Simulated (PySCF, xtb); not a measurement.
B(H)2(Cl)(HNMe2) (C2H9BClN), SMILES BCl.CNC (of its parts, which are bonded in the computed structure), neutral, multiplicity 1.

GFN2-xTB in xtb at its own geometry gives an orbital gap of 8.75 eV and a dipole moment of 7.02 D.

Geometry optimised at B3LYP-D3(BJ)/def2-SVP. The structure was generated by enumeration; whether it is a known compound was not checked.

**Question.** What does B3LYP/def2-TZVP in PySCF give? (Estimate from the structure and the level; the computed values follow.)

**Answer.** gap 6.87 eV (levels -6.89 and -0.02 eV), dipole 6.04 D.
